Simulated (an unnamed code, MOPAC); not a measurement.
Si29H32(Cl)4 nanodot, groups spread as far apart as possible, neutral singlet in the gas phase. The geometry has D2d symmetry (within 0.05 Å) and had no frequency check at the DFT level, so a distortion to lower symmetry isn't ruled out.

Z-matrix (Å, degrees):
```
Si
Si 1 2.3472
Si 1 2.3472 2 109.86
Si 1 2.3472 2 109.86 3 119.53
Si 1 2.3472 2 108.70 3 -120.23
Si 2 2.3516 1 108.38 3 -59.77
Cl 6 2.1144 2 106.48 1 -180.00
Si 3 2.3516 1 108.38 2 -59.77
Cl 8 2.1144 3 106.48 1 -180.00
Si 4 2.3516 1 108.38 2 59.77
Cl 10 2.1144 4 106.48 1 -180.00
Si 5 2.3516 1 108.38 2 180.00
Cl 12 2.1144 5 106.48 1 -180.00
Si 4 2.3569 1 110.00 2 179.28
H 14 1.5100 4 108.79 1 -179.56
Si 5 2.3569 1 110.00 2 -60.49
H 16 1.5100 5 108.79 1 -179.56
Si 3 2.3569 1 110.00 2 59.74
H 18 1.5100 3 108.79 1 -179.56
Si 2 2.3569 1 110.00 3 59.74
H 20 1.5100 2 108.79 1 -179.56
Si 3 2.3569 1 110.00 2 -179.28
H 22 1.5100 3 108.79 1 179.56
Si 5 2.3569 1 110.00 2 60.49
H 24 1.5100 5 108.79 1 179.56
Si 2 2.3569 1 110.00 3 -179.28
H 26 1.5100 2 108.79 1 179.56
Si 4 2.3570 1 110.00 2 -59.74
H 28 1.5100 4 108.79 1 179.56
Si 6 2.3579 7 109.66 2 123.34
H 30 1.5021 6 112.29 7 -48.83
H 30 1.5099 31 108.39 6 -117.95
Si 8 2.3579 9 109.66 3 123.34
H 33 1.5021 8 112.29 9 -48.83
H 33 1.5099 34 108.39 31 179.04
Si 10 2.3579 11 109.66 4 -123.34
H 36 1.5021 10 112.29 11 48.83
H 36 1.5099 37 108.39 10 117.95
Si 12 2.3579 13 109.66 5 -123.34
H 39 1.5021 12 112.29 13 48.83
H 39 1.5099 40 108.39 12 117.95
Si 12 2.3579 13 109.66 5 123.34
H 42 1.5021 12 112.29 13 -48.83
H 42 1.5099 43 108.39 12 -117.95
Si 10 2.3579 11 109.66 4 123.34
H 45 1.5021 10 112.29 11 -48.83
H 45 1.5099 46 108.39 43 179.04
Si 6 2.3579 7 109.66 2 -123.34
H 48 1.5021 6 112.29 7 48.83
H 48 1.5099 49 108.39 37 -179.04
Si 8 2.3579 9 109.66 3 -123.34
H 51 1.5021 8 112.29 9 48.83
H 51 1.5099 52 108.39 40 -179.04
Si 16 2.3611 17 110.19 5 123.35
H 54 1.5033 16 112.35 17 -49.67
H 54 1.5107 55 108.07 26 118.08
Si 18 2.3611 19 110.19 3 123.35
H 57 1.5033 18 112.35 19 -49.67
H 57 1.5107 58 108.07 28 118.08
Si 14 2.3611 15 110.19 4 123.35
H 60 1.5033 14 112.35 15 -49.67
H 60 1.5107 61 108.07 58 -180.00
Si 24 2.3611 25 110.19 5 -123.35
H 63 1.5033 24 112.35 25 49.67
H 63 1.5107 64 108.07 55 -180.00
```
Charge 0, spin multiplicity 1.

All levels are single points at this geometry (PBE-D3(BJ)/def2-SVP); Pople sets use spherical d functions. Orbital energies aren't observables, and empty levels follow the basis.

PBE0-D3(BJ)/def2-SVP in the unnamed code gives gap (eV) = 5.17.

**Question.** Estimate the gap (eV) from each of these levels: PBE-D3(BJ)/def2-SVP in the unnamed code; AM1 in MOPAC; PM3 in MOPAC; PM6 in MOPAC; PM7 in MOPAC.

**Answer.** 
| level | gap (eV) |
|---|---|
| PBE-D3(BJ)/def2-SVP in the unnamed code | 3.56 |
| AM1 in MOPAC | 7.69 |
| PM3 in MOPAC | 5.53 |
| PM6 in MOPAC | 5.60 |
| PM7 in MOPAC | 8.50 |
